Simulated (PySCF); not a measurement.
Species: C3H13Si3 (doublet state).
Cartesian coordinates in Å at the GFN2-xTB level; atoms count from 1:
```xyz
19
C3H13Si3 angstrom
C      2.1630    0.4888    0.4808
C      1.7491   -0.8865    0.6972
Si     0.3990   -1.3745   -0.6052
C     -1.0720   -0.1738   -0.5490
Si    -1.9231   -0.1134    1.1527
Si    -0.6870    1.5689   -1.2249
H      2.8705    0.7308   -0.2879
H      1.7002    1.2945    1.0149
H      1.3314   -1.0297    1.6923
H      2.5763   -1.5830    0.5600
H     -0.0424   -2.7514   -0.3242
H      1.0352   -1.3594   -1.9298
H     -1.8061   -0.6019   -1.2385
H     -2.2745   -1.4725    1.5806
H     -1.0366    0.4824    2.1548
H     -3.1508    0.6847    1.0759
H      0.2757    1.4944   -2.3268
H     -0.1828    2.4658   -0.1861
H     -1.9350    2.1450   -1.7444
```

The hyperfine couplings belong to this conformer and change with its torsions.

As a line formula: `[CH2]C[SiH2]C([SiH3])[SiH3]` [radical].

Method used: UKS B3LYP, pcH-1 on C H Si, non-relativistic, mean-field spin-orbit, GIAO in PySCF 2.14.0. Geometry: GFN2-xTB, one conformer, isolated molecule. A GFN2-xTB geometry isn't a minimum of the functional, and hyperfine couplings can be far from their values at a DFT geometry. Stability of the SCF solution: not tested.

Largest spin populations (Mulliken): C1 (+1.00), Si3 (+0.07) and C2 (-0.07). C1 is the only atom above +0.15. The angles at C1 add up to 359.7°, so it is planar; its axial dipolar tensor and the negative couplings of its protons fit spin in a p orbital normal to that plane.

Question: Find Q in a(H) = Q·ρ(C) for the protons on the planar carbons that carry spin.

Answer: 
| H | C | ρ(C) | a(H) (G) | a/ρ (G) |
| --- | --- | --- | --- | --- |
| H7 | C1 | +1.004 | -21.54 | -21.5 |
| H8 | C1 | +1.004 | -21.85 | -21.8 |

These protons share one ρ (within 0.01), so their mean ratio, Q = -21.6 G, is no test of linearity. In McConnell's picture π spin on carbon polarises the C–H bond and leaves opposite spin at the proton, which makes Q negative, as found here.

Question: List the C–H protons on four-coordinate carbons next to a three-coordinate spin centre, with their couplings and θ (C–H bond against the normal to the plane of the centre's neighbours, projected along the bond that joins the two).

Answer: 
```json
{"β H": "H9", "on": "C2", "centre": "C1", "θ (°)": "67", "cos²θ": "0.16", "a (G)": "+12.59"}
{"β H": "H10", "on": "C2", "centre": "C1", "θ (°)": "56", "cos²θ": "0.32", "a (G)": "+23.72"}
```

Couplings in gauss use g_iso = 2.0026.

Timing: the PySCF run behind this (19 atoms in its input) took 2 min of wall time on one thread of Arm Neoverse V2, with a peak memory of 1 GiB. The host was shared with other jobs, which can slow a run.
